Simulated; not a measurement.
Eu3+, configuration [Xe] 4f6.

Method: Dirac Kohn-Sham, BLYP, spin-unpolarised, spherical densities, finite nucleus; open shells fill j = l - 1/2 first; Fermi nuclear charge, rms radius 5.1115 fm; computed with a radial shooting solver on a logarithmic mesh with Libxc functionals.

Energy parts (eV):
| part | energy |
|---|---|
| total | -295264.24 |
| kinetic | 321032.37 |
| electron-nucleus | -722676.24 |
| Hartree | 112993.17 |
| exchange-correlation | -6613.54 |

Orbitals (lengths in bohr, moments of r in powers of bohr; <r^-3> diverges for s and p1/2; r(90%) holds 90 % of the orbital's charge):
orbital  occ.  eigenvalue (eV)      <r^2>  r(90%)   <1/r>  <r^-3>
1s1/2       2        -48349.69  0.0006793  0.0403   70.22       -
2s1/2       2        -7962.007    0.01062   0.147   16.72       -
2p1/2       2        -7556.100   0.007723   0.130   16.70       -
2p3/2       4        -6907.877   0.008962   0.139   14.82    9388
3s1/2       2        -1776.649    0.07110   0.366   6.086       -
3p1/2       2        -1601.173    0.06634   0.359   6.002       -
3p3/2       4        -1469.082    0.07348   0.377   5.527    1975
3d3/2       4        -1165.036    0.05888   0.349   5.403   330.6
3d5/2       6        -1136.296    0.06087   0.355   5.285   295.0
4s1/2       2        -377.6842     0.3610   0.813   2.542       -
4p1/2       2        -309.8547     0.3807   0.842   2.437       -
4p3/2       4        -280.5666     0.4198   0.884   2.276   438.8
4d3/2       4        -168.7837     0.4840   0.971   2.058   62.16
4d5/2       6        -163.5097     0.4995   0.986   2.018   54.75
4f5/2       6         -33.0608     0.9891    1.49   1.491   7.584
4f7/2       0         -32.3844      1.015    1.51   1.475   7.327
5s1/2       2         -72.5217      2.048    1.94  0.9875       -
5p1/2       2         -53.6226      2.548    2.19  0.8782       -
5p3/2       4         -49.4057      2.841    2.31  0.8233   62.61

The highest occupied level is 4f5/2 at -33.061 eV. The density falls to 0.001 e/bohr^3 at r = 3.30 bohr. Summed over all electrons, <r^2> = 35.83 bohr^2, which gives a Langevin (diamagnetic) susceptibility term of -28.4 x 10^-6 cm^3/mol.

Timing: the calculation behind this took 0.13 s on one thread (processor not recorded).
